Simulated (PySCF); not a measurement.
**Predicted spectroscopic data**

[PySCF: geometry: GFN2-xTB; PBE0/pcSseg-1 with gauge-including orbitals; spin–spin couplings from B3LYP/pcJ-1 (spin–dipole term left out of most H,H and C,H couplings); single conformer; isolated molecule; relativity neglected; fast rotation and ring inversion assumed for equivalent nuclei]

Shifts are taken against calculated references (same method and geometry level): ¹H (31.72 ppm), ¹³C (186.93 ppm) vs TMS. Multiplet labels drop J under 1 Hz and among equivalent protons, and merge close values. Unscaled 3J(H,H) run several per cent high. Where no couplings were computed, multiplicities follow the n + 1 count of equivalent neighbours, and m marks all less simple cases (inequivalent or close neighbours, rings, F or P nearby). Acid and N–H amide carbonyl carbons lie up to 10 ppm further downfield in solution (hydrogen bonding). Shifts are as computed. Against solution values, carbons near 30 ppm lie about +3 ppm off and those near 130 ppm about +5 ppm. Of 1211 compounds with measured shifts, 218 miss one by over three times the rms of a fit or turn the order of signals round; such compounds aren't used in these exercises. OH and NH positions are gas-phase values without hydrogen bonding to other molecules.

Compound 1 (C₅H₈N₂O). ¹H NMR (400 MHz, computed): δ 7.99 (d, 1H), 7.14 (d, 1H), 6.44 (br, 1H), 5.94 (br s, 1H), 4.55 (br s, 1H), 2.04 (s, 3H). ¹³C{¹H} NMR (computed): δ 168.9, 154.9, 153.8, 85.5, 26.4. Structure: SMILES C=NC(=C)NC(C)=O.

Compound 2 (C₅H₈O). ¹H NMR (400 MHz, computed): δ 10.11 (d, J = 3.3 Hz, 1H), 6.69 (qdq, J = 8.4, 3.3, 2.1 Hz, 1H), 2.41 (dq, J = 8.4, 2.3 Hz, 3H), 2.11 (quint, J = 2.3 Hz, 3H). ¹³C{¹H} NMR (computed): δ 199.1, 153.7, 137.1, 24.0, 20.4. Structure: SMILES C(=C\C)(/C)C=O.

Wall-clock times: PBE0/pcSseg-1 NMR shielding (2 runs, 14 to 16 atoms), 15 to 22 s each; B3LYP/pcJ-1 indirect spin-spin coupling (14 atoms), 32 s. They ran on one thread (processor not recorded). This isn't a like-for-like benchmark.
